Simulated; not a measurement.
`CCB(F)CC` + HBr → `CCB(F)Br` + `CC` at 400 K and 1 bar (ligand exchange at a B–C bond).

Computed with an electronic-structure code on PBE0-D4/def2-TZVP structures; ΔE is electronic, products minus reactants. CBS: MP2 limit from def2 TZ/QZ plus the TZ coupled-cluster correction, frozen cores. This one scheme is used for every species. For Br outer-core shells are correlated without core-valence functions, which leaves a few kJ/mol of doubt a bond. Scalar relativity is left out up to krypton. Each species was taken in one conformer, which may not be the lowest.

| species | CCSD(T)/CBS energy (Eh) | H − E (kJ/mol) | S (J/(mol·K)) |
| --- | --- | --- | --- |
| `CCB(F)CC` | -282.89838 | 399.5 | 413.0 |
| HBr | -2573.91920 | 27.6 | 207.2 |
| `CCB(F)Br` | -2777.13014 | 221.3 | 378.1 |
| `CC` | -79.71954 | 213.5 | 244.3 |

H − E and S are ideal-gas, rigid-rotor, harmonic terms from PBE0-D4/def2-TZVP, for one conformer and one mirror image of each species. 1 Eh = 2625.50 kJ/mol, R = 8.31446 J/(mol·K).

Task: By hand: ΔE, ΔH, ΔS and ΔG.

Result: ΔE = (-2777.13014) + (-79.71954) − (-282.89838) − (-2573.91920) = -0.03210 Eh = -84.3 kJ/mol. Δ(H − E) = 221.3 + 213.5 − 399.5 − 27.6 = 7.7, so ΔH = -76.6 kJ/mol. ΔS = 378.1 + 244.3 − 413.0 − 207.2 = 2.2 J/(mol·K). ΔG = -76.6 − 400 × (2.2)/1000 = -77.5 kJ/mol.

Task: By hand: the equilibrium constant, and the temperature at which ΔG would vanish if ΔH and ΔS stayed fixed.

Result: log₁₀ K = −ΔG/(RT ln 10) = 10.1. ΔH and −TΔS have one sign here, so there is no such temperature. One of them is within its doubt of zero, so this could turn.

The number of gas molecules stays the same, so ΔS is small and ΔH decides. A doubt of 5 kJ/mol in ΔE shifts log₁₀ K by 0.7 here. Other conformers and mirror images would add mixing entropy, several J/(mol·K) or more a flexible species. Modes under 60 cm⁻¹, often nearly free rotors, make the harmonic entropy too high. These are equilibria of isolated gas molecules and say nothing of rates. Largest T1 diagnostic: 0.011 (customary marks: 0.02 for closed shells, 0.045 for open ones).

Wall-clock times of runs on species here (2 to 16 atoms): PBE0-D4/def2-TZVP relaxation (4 runs), 2.5 s to 2.6 min each; PBE0-D4/def2-TZVP vibrational analysis (4 runs), 3.5 s to 3.4 min each. They ran on 2 to 4 threads of various AMD EPYC, Arm Neoverse and Intel Xeon processors (where recorded). Some hosts were shared, so the times are rough. The program was a development build.
